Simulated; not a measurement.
Program: an electronic-structure code.

input.yaml

```yaml
crystal:
  lattice:
    - [0.0, 5.43, 5.43]
    - [5.43, 0.0, 5.43]
    - [5.43, 5.43, 0.0]
  atoms:
    - { symbol: Si, position: [0.08090302, -0.05535202, 0.01905133] }
    - { symbol: Si, position: [0.27999, 0.04599278, 0.11659421] }
    - { symbol: Si, position: [0.03802576, -0.02045251, 0.49596922] }
    - { symbol: Si, position: [0.20503892, -0.06282163, 0.69454631] }
    - { symbol: Si, position: [0.13058734, 0.43043607, -0.09048711] }
    - { symbol: Si, position: [0.36030222, 0.35924682, 0.12707225] }
    - { symbol: Si, position: [0.05755106, 0.63215819, 0.25051358] }
    - { symbol: Si, position: [0.16885866, 0.62664744, 0.48703978] }
    - { symbol: Si, position: [0.6657683, -0.00749734, -0.08758609] }
    - { symbol: Si, position: [0.72266963, 0.13778665, 0.08252659] }
    - { symbol: Si, position: [0.50514902, 0.02013825, 0.45125536] }
    - { symbol: Si, position: [0.67580258, 0.14127786, 0.54757019] }
    - { symbol: Si, position: [0.60614413, 0.51391155, -0.1325522] }
    - { symbol: Si, position: [0.74790213, 0.62485102, 0.01359875] }
    - { symbol: Si, position: [0.57913289, 0.49503976, 0.35525777] }
    - { symbol: Si, position: [0.68055404, 0.6544359, 0.49322972] }
    - { symbol: Al, position: [0.01392255, 0.32091061, 0.70410676], spin: 1.0 }
magnetization:
  spin_polarized: true
basis:
  ecutwfc: 420.0
kpoints:
  mp_grid: { grid: [2, 2, 2] }
hamiltonian:
  xc: pbesol
  pseudopotentials: { kind: paw, paw: { folder: soft_1 } }
scf:
  occupations: { method: fermi_dirac, width: 0.02 }
  lower_state_search: "off"
  max_iter: 97
md:
  timestep: 2
  n_steps: 25
  ensemble: nvt_langevin
  initial_velocities: maxwell_boltzmann
  seed: 537659
  friction: 0.01
```

Launched with:

```bash
$ dft run input.yaml --threads 1 --pin off --max-ram 3072MiB --backend cpu --events-out ev --progress --plain --runs-dir out
```

Problem. Does this input run?

Solution. The input was rejected before any iteration.

```
Error: invalid value for `md.temperature`: is required — the nvt_* ensembles, npt_langevin and the maxwell_boltzmann velocity draw need a target temperature in K
```

The PBEsol dynamics run behind this (17 atoms in its input) lasted 0.03 s of wall time on one thread of Arm Neoverse V1. The host was shared with other jobs. The program was a development build.
